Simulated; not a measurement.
Reactions of `C#CSCC`.

Computed with an electronic-structure code on PBE0-D4/def2-TZVP structures; ΔE is electronic, products minus reactants. CBS: MP2 limit from def2 TZ/QZ plus the TZ coupled-cluster correction, frozen cores. This one scheme is used for every species. DFT in def2-TZVPP. B3LYP here is the variant with VWN-RPA as its local correlation; programs differ in this. Triplets are unrestricted, without spin–orbit coupling. Elements past krypton have def2 core potentials. For Te outer-core shells are correlated without core-valence functions, which leaves a few kJ/mol of doubt a bond. Scalar relativity is left out up to krypton. Each species was taken in one conformer, which may not be the lowest.

```
                                                reaction  CCSD(T)/CBS(def2) (kJ/mol)
                  `C#CSCC` → `C#CSC` + `[CH2]` (triplet)                         442
`C#CSCC` + `[CH3][Zn][TeH]` → `[CH3][Zn][Te]C` + `C#CSC`                          10
             `C#CSCC` + `C#CNCN` → `C#CN(C)CN` + `C#CSC`                          23
                                  `C#CSCC` → `C=C=C(C)S`                           ?
                                 `C#CSCC` → `C/C=C1\CS1`                         -44
                                     `C#CSCC` → `C#CCCS`                          -7
         `C#CSCC` + `Sc1ccccc1` → `CCSc1ccccc1` + `C#CS`                           ?
         `C#CSCC` + `Oc1ccccc1` → `CCOc1ccccc1` + `C#CS`                          40
```

**Question.** Fill in the missing values. (Estimate.)

**Answer.** Computed: `C#CSCC` → `C=C=C(C)S`: -16.6 kJ/mol; `C#CSCC` + `Sc1ccccc1` → `CCSc1ccccc1` + `C#CS`: +7.4 kJ/mol.

Largest T1 diagnostic: 0.013, for `C#CS`.

Wall times of runs on species here (3 to 19 atoms): PBE0-D4/def2-TZVPP single point (15 runs), 0.5 to 11 s each on 2 to 4 threads, plus one NVIDIA H100 GPU for 4 of the runs; PBE0-D4/def2-TZVP vibrational analysis (10 runs), 1.9 s to 2.8 min each on 2 to 4 threads, plus one NVIDIA H100 GPU for 2 of the runs. They ran on various AMD EPYC, Arm Neoverse and Intel Xeon processors (where recorded). Some hosts and some GPUs were shared with other jobs. The program was a development build.
